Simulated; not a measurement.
Consider the ligand exchange at the Si–S bond: `S[SiH2]BCl` + `OCF` → `FCO[SiH2]BCl` + H₂S.

Calculated with an electronic-structure code (gas phase, PBE0-D4/def2-TZVP geometries, no zero-point term in ΔE). CCSD(T)/CBS adds triple-zeta CCSD(T) − MP2 to the extrapolated MP2 energy (def2 sets, frozen cores). This one scheme is used for every species. Each species was taken in one conformer, which may not be the lowest.

`S[SiH2]BCl`:

Z-matrix (Å, degrees):
```
Si
B 1 2.008
S 1 2.153 2 102.6
H 1 1.487 2 114.0 3 -121.0
H 1 1.485 2 113.9 3 112.0
Cl 2 1.743 1 119.0 3 84.6
H 2 1.193 1 124.2 3 -89.4
H 3 1.344 1 94.3 2 -59.0
```

`OCF`:

```xyz
6

O     0.607   -0.721   -0.531
C     0.001    0.199    0.283
F    -1.266   -0.215    0.643
H     0.179   -0.715   -1.392
H    -0.120    1.178   -0.196
H     0.599    0.274    1.192
```

`FCO[SiH2]BCl`:

Cartesian coordinates in Å:
```
F -0.043 -1.883 0.704
C 1.202 -1.400 0.340
O 1.215 -0.034 0.380
Si 0.143 0.898 -0.494
B -1.697 1.005 0.320
Cl -2.951 1.746 -0.635
H 1.927 -1.784 1.061
H 1.398 -1.784 -0.669
H 0.058 0.353 -1.881
H 0.754 2.252 -0.533
H -2.005 0.631 1.409
```

H₂S:

Z-matrix (Å, degrees):
```
S
H 1 1.341
H 1 1.341 2 92.3
```

```
          level  ΔE (kcal/mol)
CCSD/def2-TZVPP           -6.9
   HF/CBS(def2)           -9.4
```

(1) What does CCSD(T)/CBS give? (Estimate.)

Largest T1 diagnostic among the species: 0.013.

Results:

(1) The calculation gave: -5.5 kcal/mol. The listed levels differ from it by -1.4, -3.9 kcal/mol.

In def2-TZVPP, CCSD(T) changes the Hartree–Fock value by +2.8 kcal/mol (the triples alone add +0.6 kcal/mol) and MP2 changes it by +3.6 kcal/mol. From PBE to PBE0 (25 % exact exchange), in def2-TZVPP and without D4, ΔE moves by −0.8 kcal/mol.

CCSD(T)/CBS has its own doubt, a few kJ/mol and more with outer-core shells, so smaller differences from it don't rank the levels.

Wall-clock times of runs on species here (3 to 11 atoms): PBE0-D4/def2-TZVPP single point (4 runs), 0.25 to 3.8 s each on 2 to 4 threads; PBE0-D4/def2-TZVP relaxation (4 runs), 0.6 s to 4.4 min each on 2 to 4 threads; PBE0-D4/def2-TZVP vibrational analysis (3 runs), 2.9 to 93 s each on 2 threads; CCSD(T)/def2-TZVPP single point (4 runs), 0.3 s to 3.1 min each on 2 to 4 threads. They ran on AMD EPYC 9R14 or Intel Xeon Platinum 8259CL (where recorded). Some hosts were shared with other jobs. The program was a development build.
